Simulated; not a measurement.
Single points on `CCCCCCCCCCCCCCCC[Si](Cl)(Cl)Cl`.

```yaml
crystal:
  periodic: [false, false, false]
  atoms:
    - {symbol: C, position_ang: [-7.325671, 0.689798, 2.121537]}
    - {symbol: C, position_ang: [-7.155914, 0.079215, 0.728888]}
    - {symbol: C, position_ang: [-5.930727, 0.605143, -0.027068]}
    - {symbol: C, position_ang: [-5.749560, -0.013496, -1.417294]}
    - {symbol: C, position_ang: [-4.591389, 0.574606, -2.238766]}
    - {symbol: C, position_ang: [-3.194473, 0.458648, -1.608034]}
    - {symbol: C, position_ang: [-2.735072, -0.979761, -1.340003]}
    - {symbol: C, position_ang: [-1.331412, -1.100077, -0.729187]}
    - {symbol: C, position_ang: [-0.190854, -0.633347, -1.644642]}
    - {symbol: C, position_ang: [1.218587, -0.926208, -1.110119]}
    - {symbol: C, position_ang: [1.582782, -0.173148, 0.176303]}
    - {symbol: C, position_ang: [2.993339, -0.462225, 0.711046]}
    - {symbol: C, position_ang: [4.133755, 0.073825, -0.165031]}
    - {symbol: C, position_ang: [5.543983, -0.227900, 0.362020]}
    - {symbol: C, position_ang: [5.892614, 0.485319, 1.674454]}
    - {symbol: C, position_ang: [7.284649, 0.148998, 2.237342]}
    - {symbol: Si, position_ang: [8.766633, 0.787351, 1.283110]}
    - {symbol: Cl, position_ang: [10.454470, 0.675175, 2.480246]}
    - {symbol: Cl, position_ang: [8.467518, 2.767870, 0.745859]}
    - {symbol: Cl, position_ang: [9.157576, -0.291211, -0.445059]}
    - {symbol: H, position_ang: [-8.220231, 0.290580, 2.641929]}
    - {symbol: H, position_ang: [-6.444091, 0.480082, 2.763879]}
    - {symbol: H, position_ang: [-7.435938, 1.793673, 2.066877]}
    - {symbol: H, position_ang: [-8.069065, 0.271697, 0.121561]}
    - {symbol: H, position_ang: [-7.083207, -1.028754, 0.812239]}
    - {symbol: H, position_ang: [-6.005764, 1.713167, -0.124180]}
    - {symbol: H, position_ang: [-5.022371, 0.422358, 0.590492]}
    - {symbol: H, position_ang: [-6.692411, 0.116248, -1.993925]}
    - {symbol: H, position_ang: [-5.621556, -1.114532, -1.312267]}
    - {symbol: H, position_ang: [-4.803364, 1.649189, -2.436637]}
    - {symbol: H, position_ang: [-4.575547, 0.082615, -3.237136]}
    - {symbol: H, position_ang: [-2.467590, 0.961348, -2.281945]}
    - {symbol: H, position_ang: [-3.158371, 1.033887, -0.654961]}
    - {symbol: H, position_ang: [-2.773542, -1.558965, -2.291904]}
    - {symbol: H, position_ang: [-3.459481, -1.476625, -0.658408]}
    - {symbol: H, position_ang: [-1.306855, -0.532009, 0.227962]}
    - {symbol: H, position_ang: [-1.149043, -2.162846, -0.451874]}
    - {symbol: H, position_ang: [-0.309005, -1.125908, -2.635962]}
    - {symbol: H, position_ang: [-0.282493, 0.458792, -1.839583]}
    - {symbol: H, position_ang: [1.956737, -0.682311, -1.904751]}
    - {symbol: H, position_ang: [1.321963, -2.021432, -0.929053]}
    - {symbol: H, position_ang: [0.846181, -0.425332, 0.969206]}
    - {symbol: H, position_ang: [1.472558, 0.922458, 0.002278]}
    - {symbol: H, position_ang: [3.118591, -1.562632, 0.838302]}
    - {symbol: H, position_ang: [3.077901, -0.031415, 1.732388]}
    - {symbol: H, position_ang: [4.044963, -0.350176, -1.188249]}
    - {symbol: H, position_ang: [4.014662, 1.175307, -0.285715]}
    - {symbol: H, position_ang: [6.286515, 0.049350, -0.416710]}
    - {symbol: H, position_ang: [5.658906, -1.327526, 0.501813]}
    - {symbol: H, position_ang: [5.812835, 1.585283, 1.527727]}
    - {symbol: H, position_ang: [5.140704, 0.228799, 2.451393]}
    - {symbol: H, position_ang: [7.411874, 0.576931, 3.255988]}
    - {symbol: H, position_ang: [7.424691, -0.949875, 2.343617]}
basis:
  gaussian: {orbitals: def2-TZVP, fitting: {mean_field: def2-universal-jkfit}, initial_orbitals: start.molden}
hamiltonian: {xc: pbe, dispersion: d4}
scf: {omitted_lower_state_checks: [starts]}
output: {forces: true, orbitals: {seedname: orbitals}}
```

The file start.molden holds the orbitals of an earlier run on this structure, at another level or in another basis.

```sh
$ dft run in.yaml --threads 2 --pin off --events-out ev --progress --plain --max-ram 22528MiB --backend cuda --devices 0, --max-vram 18GiB
```

Output, abridged:

```
Functional definition: PBE
2306 factors; integrals over basis functions are off by at most 3.7e-1 eV
mean field evaluation 1: about -62545.4166 eV, gradient 2.2e1 eV
mean field evaluation 2: about -62545.8195 eV, gradient 4.2e-1 eV
mean field evaluation 4: about -62545.8248 eV, gradient 1.1e-3 eV
mean field -62545.82480646 eV, -2298.5166665547 hartree, gradient 1.1e-5 eV, S^2 0.000000; 0 other end points of the search recorded, 0 dependent functions left out
reference -62545.82491862 eV, -2298.5166706763 hartree; 97, 97 occupied and 745, 745 virtual orbitals, 2306 factors
Total energy: -62547.33732053 eV, -2298.5722504215 hartree
Atom 0 at    -7.325671     0.689798     2.121537 Å, force     0.007903     0.121599     0.218007 eV/Å
Atom 1 at    -7.155914     0.079215     0.728888 Å, force    -0.171411    -0.210485    -0.157696 eV/Å
Atom 2 at    -5.930727     0.605143    -0.027068 Å, force     0.195113     0.211788     0.127084 eV/Å
Atom 3 at    -5.749560    -0.013496    -1.417294 Å, force    -0.185097    -0.232873    -0.056659 eV/Å
Atom 4 at    -4.591389     0.574606    -2.238766 Å, force    -0.039076     0.113637    -0.212573 eV/Å
Atom 5 at    -3.194473     0.458648    -1.608034 Å, force     0.187907     0.212363     0.084839 eV/Å
Atom 6 at    -2.735072    -0.979761    -1.340003 Å, force    -0.167183    -0.211236    -0.080200 eV/Å
Atom 7 at    -1.331412    -1.100077    -0.729187 Å, force     0.067700    -0.068007     0.266368 eV/Å
Atom 8 at    -0.190854    -0.633347    -1.644642 Å, force    -0.073093     0.154178    -0.228593 eV/Å
Atom 9 at     1.218587    -0.926208    -1.110119 Å, force     0.194385    -0.182044    -0.106794 eV/Å
Atom 10 at     1.582782    -0.173148     0.176303 Å, force    -0.197529     0.177104     0.107619 eV/Å
Atom 11 at     2.993339    -0.462225     0.711046 Å, force     0.073482    -0.140494     0.236513 eV/Å
Atom 12 at     4.133755     0.073825    -0.165031 Å, force    -0.069915     0.146853    -0.230949 eV/Å
Atom 13 at     5.543983    -0.227900     0.362020 Å, force     0.194968    -0.180474    -0.098798 eV/Å
Atom 14 at     5.892614     0.485319     1.674454 Å, force    -0.205002     0.192428     0.123551 eV/Å
Atom 15 at     7.284649     0.148998     2.237342 Å, force     0.136552    -0.129654     0.144864 eV/Å
Atom 16 at     8.766633     0.787351     1.283110 Å, force     0.042929     0.034140    -0.075992 eV/Å
Atom 17 at    10.454470     0.675175     2.480246 Å, force    -0.199775     0.022228    -0.159258 eV/Å
Atom 18 at     8.467518     2.767870     0.745859 Å, force     0.063716    -0.251081     0.057100 eV/Å
Atom 19 at     9.157576    -0.291211    -0.445059 Å, force    -0.016751     0.144423     0.226856 eV/Å
Atom 20 at    -8.220231     0.290580     2.641929 Å, force     0.239215     0.096992    -0.156885 eV/Å
Atom 21 at    -6.444091     0.480082     2.763879 Å, force    -0.230657     0.046151    -0.179900 eV/Å
Atom 22 at    -7.435938     1.793673     2.066877 Å, force     0.027051    -0.294656     0.001153 eV/Å
Atom 23 at    -8.069065     0.271697     0.121561 Å, force     0.234605    -0.032482     0.157374 eV/Å
Atom 24 at    -7.083207    -1.028754     0.812239 Å, force    -0.005246     0.281600    -0.008755 eV/Å
Atom 25 at    -6.005764     1.713167    -0.124180 Å, force     0.004558    -0.271309     0.018560 eV/Å
Atom 26 at    -5.022371     0.422358     0.590492 Å, force    -0.228065     0.036326    -0.154969 eV/Å
Atom 27 at    -6.692411     0.116248    -1.993925 Å, force     0.233118    -0.014263     0.137966 eV/Å
Atom 28 at    -5.621556    -1.114532    -1.312267 Å, force    -0.015157     0.285429    -0.020533 eV/Å
Atom 29 at    -4.803364     1.649189    -2.436637 Å, force     0.055110    -0.263451     0.064913 eV/Å
Atom 30 at    -4.575547     0.082615    -3.237136 Å, force    -0.004561     0.107545     0.258582 eV/Å
Atom 31 at    -2.467590     0.961348    -2.281945 Å, force    -0.189091    -0.137468     0.157563 eV/Å
Atom 32 at    -3.158371     1.033887    -0.654961 Å, force    -0.026101    -0.156185    -0.235397 eV/Å
Atom 33 at    -2.773542    -1.558965    -2.291904 Å, force     0.022844     0.151005     0.226857 eV/Å
Atom 34 at    -3.459481    -1.476625    -0.658408 Å, force     0.183940     0.132743    -0.162305 eV/Å
Atom 35 at    -1.306855    -0.532009     0.227962 Å, force    -0.008456    -0.132536    -0.253257 eV/Å
Atom 36 at    -1.149043    -2.162846    -0.451874 Å, force    -0.047738     0.253237    -0.083938 eV/Å
Atom 37 at    -0.309005    -1.125908    -2.635962 Å, force     0.032578     0.104468     0.248293 eV/Å
Atom 38 at    -0.282493     0.458792    -1.839583 Å, force     0.025457    -0.279556     0.064978 eV/Å
Atom 39 at     1.956737    -0.682311    -1.904751 Å, force    -0.196599    -0.046742     0.201418 eV/Å
Atom 40 at     1.321963    -2.021432    -0.929053 Å, force    -0.038727     0.269532    -0.032750 eV/Å
Atom 41 at     0.846181    -0.425332     0.969206 Å, force     0.193193     0.047710    -0.201761 eV/Å
Atom 42 at     1.472558     0.922458     0.002278 Å, force     0.039082    -0.270305     0.031986 eV/Å
Atom 43 at     3.118591    -1.562632     0.838302 Å, force    -0.032971     0.267907    -0.046756 eV/Å
Atom 44 at     3.077901    -0.031415     1.732388 Å, force    -0.029614    -0.093450    -0.268121 eV/Å
Atom 45 at     4.044963    -0.350176    -1.188249 Å, force     0.029628     0.094184     0.271134 eV/Å
Atom 46 at     4.014662     1.175307    -0.285715 Å, force     0.031146    -0.268260     0.045087 eV/Å
Atom 47 at     6.286515     0.049350    -0.416710 Å, force    -0.201540    -0.045412     0.200198 eV/Å
Atom 48 at     5.658906    -1.327526     0.501813 Å, force    -0.042856     0.272690    -0.025400 eV/Å
Atom 49 at     5.812835     1.585283     1.527727 Å, force     0.009587    -0.287823     0.032672 eV/Å
Atom 50 at     5.140704     0.228799     2.451393 Å, force     0.203234     0.047854    -0.199523 eV/Å
Atom 51 at     7.411874     0.576931     3.255988 Å, force    -0.056576    -0.098554    -0.246989 eV/Å
Atom 52 at     7.424691    -0.949875     2.343617 Å, force    -0.050215     0.272685    -0.026784 eV/Å
Dipole moment:    -0.451163    -0.163421     0.151936 e Å
Checks for a lower state left out: starts
```

It took 8.5 s on 2 threads of AMD EPYC 7R13 on a shared host and a share (18 GiB) of an NVIDIA H100 80GB HBM3, peak host memory 1.1 GiB.

As the first input, with `gaussian: {orbitals: 6-31G}`, `hamiltonian: {xc: hf}`, `output: {orbitals: {seedname: orbitals}}` (abridged; 2.9 s):

```
Functional definition: HF
mean field -62375.13653325 eV, -2292.2439882110 hartree, gradient 4.7e-5 eV, S^2 0.000000
Total energy: -62375.13653325 eV, -2292.2439882110 hartree
Checks for a lower state left out: starts
```

The first input with `gaussian: {orbitals: def2-SVP, initial_orbitals: start.molden}`, `correlation: {method: mp2}`, `output: {orbitals: {seedname: orbitals}}` and without the key `hamiltonian` (abridged; 6.5 s):

```
Functional definition: HF
mean field -62361.72250556 eV, -2291.7510317858 hartree, gradient 2.4e-6 eV, S^2 0.000000
36 core orbitals not correlated: weight in the atoms' cores, before any rotation towards them, 1.000 or more for the frozen orbitals, at most 0.000 for the correlated occupied ones
second order -76.01464895 eV of doubles, -0.00000000 eV of singles
Total energy: -62437.73715451 eV, -2294.5445186100 hartree
Checks for a lower state left out: starts
```

First input, but with `hamiltonian: {xc: hf}`, `output: {orbitals: {seedname: orbitals}}` (abridged; 4 s):

```
Functional definition: HF
mean field -62395.19715942 eV, -2292.9812026251 hartree, gradient 1.0e-5 eV, S^2 0.000000
Total energy: -62395.19715942 eV, -2292.9812026251 hartree
Checks for a lower state left out: starts
```

First input, but with `gaussian: {orbitals: def2-SVP, fitting: {mean_field: def2-universal-jkfit}, initial_orbitals: start.molden}`, `hamiltonian: {xc: pbe0, dispersion: d4}`, `output: {orbitals: {seedname: orbitals}}` (abridged; 4.1 s):

```
Functional definition: PBE0
mean field -62519.58824781 eV, -2297.5524908081 hartree, gradient 1.5e-5 eV, S^2 0.000000
Total energy: -62520.88989107 eV, -2297.6003253155 hartree
Checks for a lower state left out: starts
```

Geometry: PBE-D4/def2-SVP.

Correlated methods freeze 36 core orbitals. Single mean-field runs in def2-SVP, def2-TZVP are fitted with def2-universal-jkfit.
